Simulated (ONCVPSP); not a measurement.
Plane-wave convergence, ONCV potential for radium

radium (Ra), optimised norm-conserving Vanderbilt (ONCV), made with ONCVPSP 4.0.1 (PBEsol, scalar-relativistic). Core [Xe] 4f14 5d10, reference 6s2 6p6 7s2. Waves: 6s+7s: rc 2.65 bohr, ncon 4, nbas 8, qcut 5.9 1/bohr, 2 projectors; 6p: rc 3.30 bohr, ncon 4, nbas 8, qcut 4.5 1/bohr, 2 projectors, debl 2.3 Ha; d scattering state at 0.03 Ha: rc 2.90 bohr, ncon 4, nbas 8, qcut 3.2 1/bohr, 2 projectors, debl 1 Ha; f scattering state at 0.05 Ha: rc 2.80 bohr, ncon 4, nbas 7, qcut 3.8 1/bohr, 1 projector. Local part: polynomial inside 2.40 bohr (lpopt 3, dvloc0 0 Ha). Core correction: none.

In the d channel the program set the typed energies aside and used 0.050, 1.050 Ha.

Q: For each optimised wave give the share of its norm inside rc, the residual kinetic energy above qcut (Ha) and the cutoffs (Ha) for errors of 10, 1, 0.1 and 0.01 mHa per electron.

A:

| wave | norm inside rc | residual KE | 10 mHa | 1 mHa | 0.1 mHa | 0.01 mHa |
| --- | --- | --- | --- | --- | --- | --- |
| 6s | 0.949 | 1.6e-08 | 7.1 | 9.6 | 11.6 | 13.2 |
| 7s | 0.067 | 6.4e-09 | 5.4 | 8.6 | 10.9 | 13.0 |
| 6p | 0.938 | 2.3e-08 | 2.6 | 3.5 | 4.4 | 7.2 |
| p projector 2 | 0.204 | 1.1e-05 | 3.8 | 6.0 | 8.6 | 10.5 |
| d projector 1 | 0.068 | 4.1e-06 | 1.5 | 2.6 | 3.6 | 4.4 |
| d projector 2 | 0.150 | 1.0e-04 | 3.1 | 4.0 | 5.9 | 13.1 |
| f projector 1 | 0.013 | 6.2e-04 | 3.4 | 6.7 | 19.2 | 25.3 |

The occupied waves need 9.6 Ha and 12 Ha for 1 and 0.1 mHa.

Time and hardware: the ONCVPSP run behind this took 7.2 s of wall time on one thread (processor not recorded).
